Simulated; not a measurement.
Ideal-gas functions of BF$_{2}$HSSi, SMILES `FB1S[SiH]1F` at 298.15 K and 1 bar, from a frequency run at PBE0-D4/def2-TZVP.

Molar mass 109.97 g/mol, point group C1 (symmetry number 1), electronic degeneracy 1, moments of inertia 101.431, 223.074, 291.783 u Å². Harmonic wavenumbers (cm⁻¹, unscaled): 156, 218, 306, 415, 436, 560, 610, 799, 831, 916, 1446, 2268.

Use S(trans) = R[1.5 ln M + 2.5 ln T − 1.1517]; rotational temperatures θ = 24.2544 K / I; S(rot) = R[ln(√π/σ · √(T³/θAθBθC)) + 1.5]; for each mode x = 1.438777 ν̃/T, S = R[x/(eˣ − 1) − ln(1 − e⁻ˣ)] and H = RT x/(eˣ − 1); 1 cm⁻¹ = 0.0119627 kJ/mol; R = 8.31446 J/(mol·K).

By hand: the entropy, in J/(mol·K).

Translation 167.5. Rotation: θ = 0.2391, 0.1087, 0.0831 K, giving 113.8. Vibration, mode by mode: 10.87, 8.27, 5.79, 3.80, 3.51, 2.19, 1.81, 0.87, 0.77, 0.55, 0.06, 0.00, in all 38.5. Electronic 0.0. Sum 319.8 J/(mol·K).

By hand: H − E and G − E in kJ/mol, counted from the electronic energy.

Zero-point energy ½ × 8961 × 0.0119627 = 53.6; thermal vibration 7.1; translation, rotation and pV give 4 RT = 9.9. H − E = 70.6 kJ/mol, and G − E = 70.6 − 298.15 × 319.8/1000 = -24.7 kJ/mol.

Vibration gives 12 % of the entropy. The sum counts one conformer and one mirror image; others add a mixing term.

Wall times of runs on this molecule (6 atoms): PBE0-D4/def2-TZVP relaxation, 32 s; PBE0-D4/def2-TZVP vibrational analysis, 86 s. They ran on 2 threads of Arm Neoverse V2. The hosts were shared with other jobs. The program was a development build.
